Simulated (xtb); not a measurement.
F2OS, triplet, geometry from GFN2-xTB (a higher spin typed on purpose: for a closed-shell molecule this is an excited state), atoms displaced at random by about 0.06 Å a coordinate; GFN2-xTB in xtb.

Starting point, a job that works:

Input for xtb:
```
$ xtb mol.xyz --gfn 2 --chrg 0 --uhf 2 --ohess --json

# file mol.xyz
4

O      1.25337114    -0.76337462     0.10526117
S      0.03962055     0.04106828    -0.01802311
F      0.38389691     1.64591505    -0.31535624
F     -1.41338407    -1.12986442     0.09222791
```

It converges to -16.67009 Eh.

Edit:
```diff
-$ xtb mol.xyz --gfn 2 --chrg 0 --uhf 2 --ohess --json
+$ xtb mol.xyz --gfn 3 --chrg 0 --uhf 2 --ohess --json
```

Question: What does the program do after this edit?

Answer: --gfn 3 names no method. The program accepts it and gives the same energy as the correct input, -16.67009 Eh, so here the slip does no harm.

Edit:
```diff
-$ xtb mol.xyz --gfn 2 --chrg 0 --uhf 2 --ohess --json
+$ xtb mol.xyz --gfn 2 --chrg 0 --uhf 2 --ohess --solvent --json
```

Question: Predict the outcome of the edited job.

Answer: An option is misspelt. The program ignores the option; the run is otherwise unchanged.

Edit:
```diff
-$ xtb mol.xyz --gfn 2 --chrg 0 --uhf 2 --ohess --json
+$ xtb mol.xyz --gfn 2 --chrg 0 --uhf 2 --hess --json
```

Question: What does the program do after this edit?

Answer: --hess was run on a geometry that wasn't optimised. The run ends without an error, but with the wrong result: -16.66648 Eh against -16.67009 Eh for the correct input (2.26 kcal/mol). Signs: gap 4.88 eV in place of 5.00 eV; gradient norm 0.047 Eh/bohr in place of 0.000 Eh/bohr.
